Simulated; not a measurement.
A set of 12 reactions (ligand exchange), with CCSD(T)/CBS values in kJ/mol:

```tsv
reaction	ΔE
`N=C=C[SiH2][GeH3]` + CH₃OH → `CO[SiH2][GeH3]` + `C=C=N`	-59.3
`[CH3][SnH2][SiH2]F` + `C[SiH2]O` → `C[SiH2]O[SiH2]F` + `[CH3][SnH3]`	-116.7
`[F][Ga]([F])[O][SiH3]` + `[NH2][SnH]([OH])[F]` → `[NH2][SnH]([F])[O][SiH3]` + `[OH][Ga]([F])[F]`	-7.4
`[F][AlH2]` + `[NH2][AlH2]` → `[AlH2][NH][AlH2]` + H–F	88.9
`C[O][AlH2]` + `N[SiH2][GeH3]` → `[AlH2][NH][SiH2][GeH3]` + CH₃OH	26.7
`FBBr` + `BO` → `BOBF` + HBr	-37.3
`O[SiH2][SiH]([SiH3])Cl` + `O[SiH2]S` → `[SiH3]O[SiH2]S` + `O[SiH2][SiH2]Cl`	-96.6
`[AlH2][C]1(Cl)C[SiH2]1` + `N[SiH2][SiH3]` → `[AlH2][NH][SiH2][SiH3]` + `ClC1C[SiH2]1`	-88.7
`F[SiH2]NC[SiH3]` + `N=[C](O)[GaH2]` → `O/[C]([GaH2])=N/[SiH3]` + `CN[SiH2]F`	-83.0
`CS[SiH2]S` + `CNC` → `CN(C)[SiH2]S` + CH₃SH	5.1
`[AlH2][CH2][SiH2][SeH]` + `OCF` → `FCO[SiH2][SeH]` + `[CH3][AlH2]`	-40.3
`[SiH3]CC=[Se]` + `[SiH3]OCS` → `[SiH3]OCS[SiH3]` + `CC=[Se]`	-53.8
```

Isolated molecules relaxed with PBE0-D4/def2-TZVP; ΔE leaves out vibrations. CCSD(T)/CBS adds triple-zeta CCSD(T) − MP2 to the extrapolated MP2 energy (def2 sets, frozen cores). This one scheme is used for every species. Functionals use def2-TZVPP. B3LYP here is the variant with VWN-RPA as its local correlation; programs differ in this. def2 core potentials past Kr. For Br, Ga, Ge, Se, Sn outer-core shells are correlated without core-valence functions, which leaves a few kJ/mol of doubt a bond. Scalar relativity is left out up to krypton. Each species was taken in one conformer, which may not be the lowest. Close contacts that the SMILES don't draw, and that count in the energies: Cl···Al 2.46 Å in `[AlH2][C]1(Cl)C[SiH2]1`; Se···Al 2.70 Å in `[AlH2][CH2][SiH2][SeH]`.

Q: Give the mean, mean absolute and largest difference (level minus CCSD(T)/CBS, kJ/mol) for: PBE-D4, r2SCAN-D4, B3LYP-D4, B2PLYP, PBE, r2SCAN, PBE0, B3LYP, HF/def2-TZVPP, MP2/def2-TZVPP, SCS-MP2/def2-TZVPP, CCSD/def2-TZVPP, CCSD(T)/def2-TZVPP, HF/def2-QZVPP. (An estimate is asked.)

A: Computed: 
```csv
level,mean,mean absolute,largest
PBE-D4,9.0,9.2,27.9
r2SCAN-D4,2.7,3.3,8.2
B3LYP-D4,-0.4,3.0,-9.6
B2PLYP,-1.1,4.2,-12.6
PBE,9.5,9.5,27.4
r2SCAN,3.0,3.6,8.0
PBE0,6.2,6.2,18.1
B3LYP,0.3,5.0,-17.2
HF/def2-TZVPP,-9.9,14.8,-36.2
MP2/def2-TZVPP,-1.1,3.0,-7.2
SCS-MP2/def2-TZVPP,-3.2,4.5,-12.6
CCSD/def2-TZVPP,-2.5,3.9,-8.9
CCSD(T)/def2-TZVPP,-1.1,1.7,-6.0
HF/def2-QZVPP,-10.7,15.8,-37.8
```

The largest T1 diagnostic in the set is 0.016, for `[SiH3]CC=[Se]` (customary mark 0.02).

CCSD(T)/CBS is a level of theory with its own doubt, and the functionals carry their triple-zeta basis error, so these figures describe this set and don't rank the functionals.

Wall-clock times of runs on species here (2 to 14 atoms): PBE-D4/def2-TZVPP single point (47 runs), 0.2 to 6 s each on 2 to 4 threads; r2SCAN-D4/def2-TZVPP single point (47 runs), 0.5 to 12 s each on 2 to 4 threads; B3LYP-D4/def2-TZVPP single point (47 runs), 0.25 to 11 s each on 2 to 4 threads; MP2/def2-QZVPP single point (35 runs), 3.8 to 46 s each on 2 to 4 threads, plus one NVIDIA H100 GPU for one of the runs; PBE0-D4/def2-TZVP relaxation (47 runs), 0.76 s to 4 min each on 2 to 4 threads, plus one NVIDIA H100 GPU for one of the runs; PBE0-D4/def2-TZVP vibrational analysis (35 runs), 1.2 s to 5 min each on 2 to 4 threads. They ran on various AMD EPYC, Arm Neoverse and Intel Xeon processors (where recorded). Some hosts and some GPUs were shared with other jobs. The program was a development build.
